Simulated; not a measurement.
Results of a calculation; reference values are marked as such.
Species: Se. Configuration: [Ar] 3d10 4s2 4p4. Level of theory: scalar-relativistic Kohn-Sham, HCTH/407, spin-polarised, spherical densities, finite nucleus; open shells are filled with parallel spins first; Fermi nuclear charge, rms radius 4.14 fm (a radial shooting solver on a logarithmic mesh with Libxc functionals).

Radial electron density D(r) = 4 pi r^2 rho(r):

```
   r/bohr * D(r) (the largest magnitude, 49.7, reaches the edge; | marks zero)
  0.00512 |       *
 0.005865 |         *
  0.00672 |           *
 0.007699 |              *
 0.008821 |                 *
  0.01011 |                    *
  0.01167 |                        *
  0.01337 |                            *
  0.01532 |                                *
  0.01755 |                                    *
  0.02011 |                                        *
  0.02304 |                                           *
   0.0266 |                                             *
  0.03048 |                                              *
  0.03492 |                                             *
  0.04001 |                                           *
  0.04584 |                                         *
  0.05294 |                                       *
  0.06065 |                                     *
  0.06948 |                                     *
  0.07961 |                                       *
   0.0912 |                                           *
   0.1045 |                                                *
   0.1207 |                                                    *
   0.1383 |                                                      *
   0.1584 |                                                    *
   0.1815 |                                               *
   0.2079 |                                        *
   0.2382 |                                 *
   0.2751 |                             *
   0.3152 |                             *
   0.3611 |                               *
   0.4137 |                                  *
   0.4739 |                                    *
   0.5473 |                                 *
   0.6271 |                            *
   0.7184 |                     *
   0.8231 |              *
    0.943 |         *
     1.08 |      *
    1.248 |    *
    1.429 |    *
    1.638 |   *
    1.876 |   *
     2.15 |  *
    2.463 | *
    2.844 |*
    3.259 |*
    3.733 *
    4.277 *
      4.9 *
    5.614 *
    6.484 *
    7.428 *
    8.511 *
```

D(r) has 3 maxima, at r = 0.0310, 0.138, 0.470 bohr, and minima at 0.0647, 0.298 bohr, inside which lie 2.08, 11.02 electrons.

Run time: the calculation behind this needed 0.35 s of wall time on one thread (processor not recorded).
